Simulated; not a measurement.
Md93+, configuration [He] 2s2 2p4 (the NIST ground configuration). All-electron calculation, non-relativistic Kohn-Sham, TPSS, spin-polarised, spherical densities, point nucleus; open shells are filled with parallel spins first (spin-orbit coupling, left out, can overturn this in heavy ions); meta-GGA in the generalised Kohn-Sham scheme; relativity is left out, which matters for an element this heavy. Program: a radial shooting solver on a logarithmic mesh with Libxc functionals.

Unscreened Slater integrals over Kohn-Sham orbitals (eV). They are taken over the spin-up orbitals. Empty in this configuration: 3s.

\begin{tabular}{lr}
integral & value \\ \hline
F0(2p,2p) & 482.25 \\
F2(2p,2p) & 232.58 \\
F0(2p,2s) & 432.64 \\
G1(2p,2s) & 237.63 \\
F0(2p,1s) & 647.12 \\
G1(2p,1s) & 131.30 \\
F0(2p,3s) & 228.31 \\
G1(2p,3s) & 24.588 \\
F0(2s,2s) & 402.47 \\
F0(2s,1s) & 562.12 \\
G0(2s,1s) & 57.530 \\
F0(2s,3s) & 221.76 \\
G0(2s,3s) & 19.464 \\
F0(1s,1s) & 1708.3 \\
F0(1s,3s) & 261.42 \\
G0(1s,3s) & 14.630 \\
F0(3s,3s) & 174.71 \\
\end{tabular}

Derived for the open shells (J is the average intra-shell exchange parameter used in DFT+U). 2p: J = F2/5 = 46.52 eV.

Run time: the run behind this needed 0.07 s (wall time) on one thread (processor not recorded).
